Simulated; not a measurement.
Cf II, 97 electrons, occupied as [Rn] 5f10 6f1 (not the ground configuration). All-electron calculation, scalar-relativistic Kohn-Sham, r2SCAN, spin-unpolarised, spherical densities, finite nucleus; meta-GGA in the generalised Kohn-Sham scheme; Fermi nuclear charge, rms radius 5.84 fm (estimated from 0.836 A^(1/3) + 0.57 fm). Program: a radial shooting solver on a logarithmic mesh with Libxc functionals.

Local quantities along the radius. ELF = 1/(1 + alpha^2) is the electron localisation function; alpha = (tau - tau_W)/tau_unif compares the Pauli kinetic energy density with that of the uniform gas. tau is taken from the large components.

r (bohr),ELF,alpha
0.001721,0.999,0.02895
0.002428,0.998,0.03992
0.003453,0.996,0.06135
0.00487,0.989,0.1062
0.006925,0.954,0.2189
0.009769,0.792,0.5121
0.01389,0.434,1.142
0.01959,0.356,1.344
0.02764,0.620,0.7827
0.0393,0.743,0.5889
0.05543,0.481,1.038
0.07882,0.409,1.202
0.1112,0.699,0.6569
0.1581,0.422,1.169
0.223,0.491,1.018
0.3146,0.699,0.6558
0.4473,0.301,1.522
0.6309,0.612,0.7960
0.8971,0.495,1.010
1.265,0.465,1.073
1.799,0.520,0.9601
2.538,0.188,2.076
3.58,0.004,15.74
5.091,0.001,28.06
7.181,0.007,12.10
10.21,0.009,10.29
14.4,0.002,21.22
20.48,0.000,162.3

On this mesh the ELF has minima near r = 0.016, 0.066, 0.19, 0.45, 1.1 bohr, which separate the shells, and maxima near 0.039 (0.74), 0.11 (0.70), 0.31 (0.70), 0.75 (0.62), 1.5 (0.53).

Time and hardware: the calculation behind this needed 0.18 s of wall time on one thread of Arm Neoverse V2. The host was shared with other jobs, which can slow a run.
